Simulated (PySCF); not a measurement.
All values below come from TPSSh-D3(BJ)/def2-TZVP // BP86-D3(BJ)/def2-SVP (PySCF). All species are isolated molecules in the gas phase. One relaxed conformer stands for a flexible species; it need not be the lowest. 

Reference species: [Zn(OCH3)(Cl)] (neutral, multiplicity 1).

```
Property                                  Result
----------------------------------------  ------
charge on the central atom (Mulliken)     0.59 e
charge on the central atom (meta-Löwdin)  1.26 e
coordination number                            2
```

Changed species: [Zn(OCH3)(NH2)] (Y = NH2; the reference has Y = Cl).

Problem. Predict the effect on the charge on the central atom (Mulliken), charge on the central atom (meta-Löwdin) and coordination number.

Solution. the charge on the central atom (Mulliken) decreases by 0.11 e, to 0.48 e; the charge on the central atom (meta-Löwdin) decreases by 0.07 e, to 1.19 e; the coordination number stays essentially unchanged.
